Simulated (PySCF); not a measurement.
# A survey of ²⁹Si NMR shifts

Calculated, not measured (PySCF): GFN2-xTB geometry, GIAO PBE0/pcSseg-1 shieldings. No solvent, non-relativistic, rapidly exchanging positions averaged, a single conformation.

Shieldings were converted by a linear fit to measured shifts: ²⁹Si (scatter 8.9 ppm rms, 25.8 ppm with the 6 outliers that the fit left out vs TMS, solution or neat liquid). Occasional misses reach two or three times the rms, and more in compound classes unlike the fitted ones.

Q: Give the ²⁹Si shifts of `FC(F)[C@@]1(F)[SiH2][C@@H]1N([SiH3])[SiH3]`, `CC[SiH2][SiH]([SiH3])[SiH3]`, `CC(=O)[C@]1(F)[SiH2][Si@@H](F)[SiH2]1`, `[SiH3]C[SiH2]C([SiH3])[SiH3]`, `CC[Si]([SiH3])([SiH3])[SiH3]`, `C[Si@H]([SiH3])[SiH2]C[SiH3]`.

A: 
```tsv
compound	environment	δ (ppm)
[F:1][CH:2]([F:3])[C@@:4]1([F:5])[SiH2:6][C@@H:7]1[N:8]([SiH3:9])[SiH3:10]	Si9/10: silicon bonded to N, 3 H (×2)	-41.1
[F:1][CH:2]([F:3])[C@@:4]1([F:5])[SiH2:6][C@@H:7]1[N:8]([SiH3:9])[SiH3:10]	Si6: silicon bonded to 2 C, 2 H, in a 3-membered ring	-111.4
[CH3:1][CH2:2][SiH2:3][SiH:4]([SiH3:5])[SiH3:6]	Si3: silicon bonded to C, Si, 2 H	-59.4
[CH3:1][CH2:2][SiH2:3][SiH:4]([SiH3:5])[SiH3:6]	Si5/6: silicon bonded to Si, 3 H (×2)	-99.2
[CH3:1][CH2:2][SiH2:3][SiH:4]([SiH3:5])[SiH3:6]	Si4: silicon bonded to 3 Si, H	-130.7
[CH3:1][C:2](=[O:3])[C@:4]1([F:5])[SiH2:6][Si@@H:7]([F:8])[SiH2:9]1	Si7: silicon bonded to F, 2 Si, H, in a 4-membered ring	-24.1
[CH3:1][C:2](=[O:3])[C@:4]1([F:5])[SiH2:6][Si@@H:7]([F:8])[SiH2:9]1	Si6/9: silicon bonded to C, Si, 2 H, in a 4-membered ring (×2)	-29.5
[SiH3:1][CH2:2][SiH2:3][CH:4]([SiH3:5])[SiH3:6]	Si3: silicon bonded to 2 C, 2 H	-36.4
[SiH3:1][CH2:2][SiH2:3][CH:4]([SiH3:5])[SiH3:6]	Si5/6: silicon bonded to C, 3 H (×2)	-65.1
[SiH3:1][CH2:2][SiH2:3][CH:4]([SiH3:5])[SiH3:6]	Si1: silicon bonded to C, 3 H	-69.3
[CH3:1][CH2:2][Si:3]([SiH3:4])([SiH3:5])[SiH3:6]	Si3: silicon bonded to C, 3 Si	-79.6
[CH3:1][CH2:2][Si:3]([SiH3:4])([SiH3:5])[SiH3:6]	Si4/5/6: silicon bonded to Si, 3 H (×3)	-99.8
[CH3:1][Si@H:2]([SiH3:3])[SiH2:4][CH2:5][SiH3:6]	Si4: silicon bonded to C, Si, 2 H	-61.2
[CH3:1][Si@H:2]([SiH3:3])[SiH2:4][CH2:5][SiH3:6]	Si6: silicon bonded to C, 3 H	-66.1
[CH3:1][Si@H:2]([SiH3:3])[SiH2:4][CH2:5][SiH3:6]	Si2: silicon bonded to C, 2 Si, H	-79.7
[CH3:1][Si@H:2]([SiH3:3])[SiH2:4][CH2:5][SiH3:6]	Si3: silicon bonded to Si, 3 H	-97.0
```

Q: Order these by ²⁹Si shift, lowest first.
A. C=N[Si@](N)(P)C(=C)C
B. CC#CCN[Si@@H](N)F
C. FC(F)=C(F)C[SiH2]Cl

A: B (-35.8 ppm, silicon bonded to F, 2 N, H), C (-21.8 ppm, silicon bonded to C, Cl, 2 H), A (-12.1 ppm, silicon bonded to C, 2 N, P).

Time and hardware: 9 timed runs behind this (PBE0/pcSseg-1 NMR shielding; inputs of 12 to 20 atoms) took 25 s to 2.2 min of wall time each (median 74 s), on one thread of Arm Neoverse N1 or Arm Neoverse V1. The hosts were shared, so the times are rough.
